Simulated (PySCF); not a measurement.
Molecule: SMILES CCN[SiH2]N, C$_{2}$H$_{10}$N$_{2}$Si.

Cartesian coordinates in Å; atom numbers follow the order of the lines, from 1:
```xyz
15

C    -2.2584   -0.4452   -0.3797
C    -1.2360    0.6444   -0.0845
N     0.0729    0.4105   -0.6500
Si    1.3940   -0.3865    0.1243
N     2.8565    0.2540   -0.5266
H    -3.2401   -0.2047    0.0589
H    -1.9285   -1.4141    0.0272
H    -2.3974   -0.5720   -1.4657
H    -1.1224    0.7522    1.0078
H    -1.6263    1.6166   -0.4388
H     0.0982    0.4670   -1.6635
H     1.1185   -0.1759    1.5860
H     1.5429   -1.8662   -0.0882
H     3.6888   -0.3214   -0.5698
H     3.0835    1.2379   -0.4411
```

Spin–spin couplings on one PBE0-D3(BJ)/def2-SVP geometry, PySCF, gas phase, non-relativistic, equivalent pairs averaged (spin–dipole term only in couplings to heteroatoms); isotopes ²⁹Si, ¹H, ¹³C, ¹⁵N; basis pcJ-1.

How do the couplings (Hz) change with the functional? Times are CPU seconds on 1 thread of an Intel Xeon Platinum 8259CL, shared host.

Results:


| functional | functions | ¹J(Si4,H12) | ¹J(C2,H9) | ¹J(C1,H6) | ¹J(N3,H11) | ¹J(N5,H14) | ¹J(C1,C2) | ¹J(N3,Si4) | core-s |
| --- | --- | --- | --- | --- | --- | --- | --- | --- | --- |
| HF | 239 | -249.3 | 169.1 | 157.9 | -96.7 | -95.7 | 67.3 | 42.3 | 37 |
| LDA | 239 | -184.1 | 104.0 | 100.0 | -66.5 | -66.7 | 21.6 | 16.0 | 33 |
| PBE | 239 | -202.1 | 125.8 | 119.8 | -73.9 | -74.1 | 31.4 | 19.1 | 44 |
| KT2 | 239 | -230.0 | 132.4 | 125.6 | -79.6 | -80.0 | 22.6 | 17.7 | 48 |
| PBE0 | 239 | -208.3 | 130.7 | 123.7 | -76.9 | -76.8 | 36.5 | 23.5 | 50 |
| B97-2 | 239 | -218.4 | 124.6 | 118.2 | -74.0 | -74.2 | 36.0 | 28.1 | 51 |
| BHandHLYP | 239 | -234.9 | 149.1 | 141.0 | -86.3 | -86.3 | 47.1 | 29.1 | 56 |
| CAM-B3LYP | 239 | -220.8 | 135.5 | 128.8 | -79.9 | -80.1 | 38.1 | 24.9 | 68 |
